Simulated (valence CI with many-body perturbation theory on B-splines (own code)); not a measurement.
**Run record, Th⁵⁰⁺**

Computed by relativistic CI+MBPT: four valence electrons over a frozen Dirac-Fock core [Kr], a basis of 9 s, 9 p, 10 d, 8 f, 5 g, 3 h, 1 i functions for each j, with the one-electron correlation potential Σ1 (screened to all orders), the two-electron term Σ2, the three-electron term Σ3, Breit, model QED; selected single and double excitations, second order for the rest (own B-spline code, finite nucleus).

Command, and the settings that its task file holds:

```sh
python run_cv.py task.json out
```

```
atom Th  Z=90  mass_number=232  rms_radius_fm=5.7848
core [Kr]
valence 4d4
avg = 1
basis = L
breit = 1
cap = 40000
capref = 1200
cscale = 1
de = 0.0
dress = 0
eps = 2e-08
h = 0.27
hh = 1
l2 = 3
lcore = 6
maxit = 60
n2 = 5
natural = 1
nlev = 60
nno = [6, 6, 7, 6, 4, 3, 1]
nroot = 26
nsp = [3, 3, 3, 2, 1, 0, 0]
pt2 = 1
qed = 1
rpa = 1
s1 = 1
s2 = 1
s3 = 1
screen = 1
tol = 2e-05
```

It took 2.3 min on 1 thread of AMD EPYC 7R43 64-Core Processor (Zen 3) (shared host).

Log. The first blocks belong to the next ion, which gives the ionisation energy. Fields: 2J, parity (1 odd), roots, reference size, generating configurations, candidates as configurations/state functions, variational space P, stored matrix elements, Davidson steps; e2 is the range of second-order energies in hartree. The first line gives the box (bohr), its intervals, the orbitals and the steps of their self-consistent field. Window is the range of levels sought, series limit the energy at which the first omitted orbital would enter, core excitation an estimate of the first excitation out of the core, left out the lowest levels not solved, and shifts from estimates the range by which levels moved from their first estimate, all in cm⁻¹.

```
rmax 2.9 intervals 56 orbitals 81 references ['4d4', '4d3 4f', '4d2 4f2', '4d3 5s', '4d 4f3'] scf 4 t 1.4
2J=3 par=0 roots 2 ref 38 generators 4 cand 4555/11505 P 1241/3114 nnz 2.8e+06 it 4
2J=3 par=0 roots 2 ref 38 generators 8 cand 6109/15355 P 1785/4599 nnz 5.4e+06 it 4
   second order: generators 10 cand 6975/17475 e2 -0.00002 -0.00001
reference levels 697, estimated 34, window 1424563 1/cm; series limit 14536856, core excitation 1780704
2J=0 par=0 roots 5 ref 26 generators 9 cand 13794/34144 P 3153/6255 nnz 6.8e+06 it 4
2J=0 par=0 roots 5 ref 26 generators 11 cand 11861/30415 P 4201/8966 nnz 1.1e+07 it 5
   second order: generators 13 cand 12244/32246 e2 -0.00004 -0.00001
2J=2 par=0 roots 4 ref 44 generators 7 cand 15094/100280 P 1489/8000 nnz 1.5e+07 it 5
2J=2 par=0 roots 4 ref 44 generators 10 cand 14057/94822 P 3349/17567 nnz 6e+07 it 5
   second order: generators 11 cand 15131/107857 e2 -0.00007 -0.00004
2J=8 par=0 roots 7 ref 85 generators 8 cand 15432/188354 P 935/7996 nnz 1.5e+07 it 4
2J=8 par=0 roots 7 ref 85 generators 12 cand 14798/182930 P 3017/24999 nnz 1.3e+08 it 5
   second order: generators 15 cand 15758/216522 e2 -0.00018 -0.00009
2J=4 par=0 roots 8 ref 78 generators 10 cand 15454/152240 P 1061/7996 nnz 1.4e+07 it 5
2J=4 par=0 roots 8 ref 78 generators 12 cand 14720/146821 P 3554/25734 nnz 1.3e+08 it 9
   second order: generators 15 cand 15251/164582 e2 -0.00011 -0.00005
2J=6 par=0 roots 6 ref 77 generators 7 cand 15451/181149 P 901/7992 nnz 1.6e+07 it 5
2J=6 par=0 roots 6 ref 77 generators 10 cand 14846/175731 P 2892/24270 nnz 1.2e+08 it 5
   second order: generators 12 cand 15897/204602 e2 -0.00015 -0.00009
2J=10 par=0 roots 2 ref 63 generators 2 cand 4317/30394 P 937/8000 nnz 1.7e+07 it 4
2J=10 par=0 roots 2 ref 63 generators 7 cand 14533/169139 P 2704/22281 nnz 1.1e+08 it 5
   second order: generators 8 cand 12766/154858 e2 -0.00008 -0.00007
2J=12 par=0 roots 2 ref 54 generators 2 cand 3839/23839 P 1209/7994 nnz 1.7e+07 it 4
2J=12 par=0 roots 2 ref 54 generators 6 cand 13725/142718 P 2845/18934 nnz 8.1e+07 it 5
   second order: generators 8 cand 12089/131778 e2 -0.00006 -0.00005
left out: unestimated 2503171, estimated none, shifts from estimates -39 to 56
operators 4.1
```

The Davidson iterations converged.

No measured spectrum was set against this ion. As an estimate, large intervals hold to a few tenths of a per cent, small ones and those within an open d or f shell to about a per cent. The list stops below the first excitations out of the core. Only levels of the ground parity were solved; by the run's estimate the other parity begins above the list, which can be wrong where configurations are misplaced.

```
Valence energy                            : -437.5166 hartree
Ionisation energy                         : 2865.7 eV (NIST: 2864 ± 4 eV (theoretical))
Reference configurations for the orbitals : 4d4, 4d3 4f, 4d2 4f2, 4d3 5s, 4d 4f3
Radial orbitals                           : 81
Box radius                                : 2.928 bohr
Largest variational space                 : 25734
Lowest levels                             : (4d3/2^4) J=0 0, (4d3/2^3 4d5/2) J=1 379420, (4d3/2^3 4d5/2) J=4 432370, (4d3/2^3 4d5/2) J=2 444850, (4d3/2^3 4d5/2) J=3 457330, (4d3/2^2 4d5/2^2) J=2 [a] 794870, (4d3/2^2 4d5/2^2) J=0 [a] 795720, (4d3/2^2 4d5/2^2) J=4 [a] 810710, (4d3/2^2 4d5/2^2) J=3 [a] 816090, (4d3/2^2 4d5/2^2) J=5 834290, (4d3/2^2 4d5/2^2) J=6 849440, (4d3/2^2 4d5/2^2) J=1 853420, (4d3/2^2 4d5/2^2) J=3 [b] 864920, (4d3/2^2 4d5/2^2) J=4 [b] 870970 cm⁻¹
```

Levels are named by their leading jj configuration (3d3/2^4 stands for four electrons in 3d with j = 3/2), which in mixed levels can hold well under half, so a name can repeat and another be missing. Letters in brackets count levels of one name in rising energy.
